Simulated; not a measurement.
Values are calculated unless marked as measured or tabulated.
Cu+, 28 electrons, occupied as [Ne] 3s2 3p5 3d10 4d1 (not the ground configuration).

Level of theory: scalar-relativistic Kohn-Sham, PBEsol, spin-unpolarised, spherical densities, point nucleus (a radial shooting solver on a logarithmic mesh with Libxc functionals).

Energy parts (eV):
| part | energy |
|---|---|
| total | -44902.314 |
| kinetic | 45566.478 |
| electron-nucleus | -107619.662 |
| Hartree | 18930.587 |
| exchange-correlation | -1779.717 |

Orbitals (lengths in bohr, moments of r in powers of bohr):
orbital  occ.  eigenvalue (eV)      <r>
1s          2        -8868.568  0.05216
2s          2        -1083.349   0.2353
2p          6        -938.7187   0.2064
3s          2        -135.4569   0.7097
3p          5         -92.9324   0.7438
3d         10         -24.8606   0.9141
4s          0         -17.0735    2.331
4p          0         -10.4416    2.993
4d          1          -4.2115    5.482

The highest occupied level is 4d at -4.212 eV. The configuration is held as typed, so some empty levels lie below it. The density falls to 0.001 e/bohr^3 at r = 3.97 bohr.

Time and hardware: the calculation behind this needed 0.14 s on one thread (processor not recorded).
